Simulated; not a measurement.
A nudged elastic band was laid between two geometries of ClGeH6OSbSi (11 atoms, charge 0, multiplicity 1).

The calculation used an electronic-structure code, RKS B3LYP-D4/def2-SVP.

```yaml
movable_images: 7
climbing_image: yes
spring: 5.0 eV/Å²
optimiser: quadratic models (default)
start_path: IDPP
force_threshold: 0.03 eV/Å
iteration_limit: 25
end_points: relaxed
```

Initial state:

```xyz
11
Properties=species:S:1:pos:R:3
O -0.321 1.222 1.419
Si 1.145 1.216 0.629
Sb 1.556 -0.940 -0.816
Ge -1.064 -1.302 -0.945
Cl -2.008 0.694 -1.253
H -1.093 1.301 0.834
H 1.300 2.378 -0.296
H 2.203 1.254 1.672
H 1.599 -1.908 0.611
H -1.532 -2.116 -2.171
H -1.720 -1.855 0.336
```

Final state:

```xyz
11
Properties=species:S:1:pos:R:3
O -0.364 0.960 1.595
Si 1.074 1.143 0.760
Sb 1.495 -0.808 -0.928
Ge -1.126 -0.972 -1.266
Cl -1.731 1.017 -1.970
H -0.461 0.167 2.135
H 0.967 2.421 0.015
H 2.251 1.193 1.683
H 1.435 -1.946 0.372
H -1.529 -1.960 -2.383
H -1.945 -1.273 0.007
```

Problem. Which bonds break or form, and what moves?

Solution. No bond is made or broken. The dihedral H6–O1–Si2–Sb3 goes from -68 to 60°.

Problem. What energy profile does the band end with?

Solution. It converged. The highest image is number 5 of 0 to 8, 0.201 eV above the first end and 0.039 eV above the last; the last end lies 0.162 eV above the first. A vibrational analysis at the climbing image gives one clearly imaginary mode, 267i cm⁻¹: a first-order saddle point.

| image | path coordinate (Å) | energy (eV) | dihedral H6–O1–Si2–Sb3 (°) |
| --- | --- | --- | --- |
| 0 | 0.00 | 0.000 | -68 |
| 1 | 0.40 | 0.015 | -75 |
| 2 | 0.80 | 0.061 | -75 |
| 3 | 1.19 | 0.119 | -65 |
| 4 | 1.59 | 0.168 | -43 |
| 5 | 1.99 | 0.201 | -2 |
| 6 | 2.25 | 0.186 | 26 |
| 7 | 2.50 | 0.167 | 49 |
| 8 | 2.76 | 0.162 | 60 |

Problem. What is the geometry of the highest image?

Solution. 
```xyz
11
Properties=species:S:1:pos:R:3
O -0.242 1.030 1.699
Si 1.129 1.166 0.759
Sb 1.508 -0.877 -0.830
Ge -1.109 -1.011 -1.188
Cl -1.701 0.955 -1.961
H -0.814 0.262 1.596
H 1.058 2.387 -0.089
H 2.327 1.267 1.642
H 1.397 -1.966 0.507
H -1.567 -2.053 -2.230
H -1.922 -1.217 0.116
```

Problem. What are the harmonic wavenumbers there?

Solution. 267i, 35, 57, 74, 93, 185, 217, 295, 394, 401, 419, 541, 588, 632, 730, 743, 753, 860, 881, 910, 970, 1901, 2071, 2117, 2204, 2227, 3886 cm⁻¹.

The band took 18 iterations and of the order of 27 core-minutes.

The run took 14 min on 2 threads of Arm Neoverse V2, on a shared host, peak memory 0.43 GiB.
